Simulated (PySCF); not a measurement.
Highest harmonic wavenumber (cm⁻¹) of eight silicon and germanium compounds: PBE-D3(BJ) beside PBE0-D3(BJ), computed with PySCF for isolated molecules in the bases named; differences from unrounded values. The eight are the first of their class met in an unordered collection, after screening for sound electronic states; none was chosen by its value. Each level has its own optimised geometry.

| molecule | basis | PBE0-D3(BJ) | PBE-D3(BJ) | difference |
|---|---|---|---|---|
| Si(Cl)(H)2(OAc) (C₂H₅ClO₂Si), SMILES [SiH2](OC(=O)C)Cl | def2-SVP | 3221 | 3129 | -91 |
| BGeH5O2S, SMILES B(O)(O)[S][GeH3] | def2-SVP | 3937 | 3770 | -166 |
| C₃H₉NSi, SMILES [SiH3][C@H]1CCN1 | def2-SVP | 3575 | 3437 | -138 |
| C2H8O2Si, SMILES CO[Si@@H](C)O | def2-SVP | 3931 | 3761 | -170 |
| CH6ClFSi2, SMILES [SiH3][Si@@](F)(Cl)C | def2-SVP | 3174 | 3087 | -87 |
| Si(F)2(Br)(NH2) (BrF2H2NSi), SMILES N[Si](F)(F)Br | def2-SVP | 3731 | 3600 | -132 |
| C4H13NSi, SMILES CCN[SiH](C)C | def2-SVP | 3643 | 3513 | -130 |
| C2H11NSi3, SMILES [SiH3]N1[SiH2]CC[SiH2]1 | def2-SVP | 3130 | 3040 | -90 |

PBE-D3(BJ) lies below PBE0-D3(BJ) in 8 and above it in 0 of the eight; the mean signed difference is -126 and the largest -170 cm⁻¹.
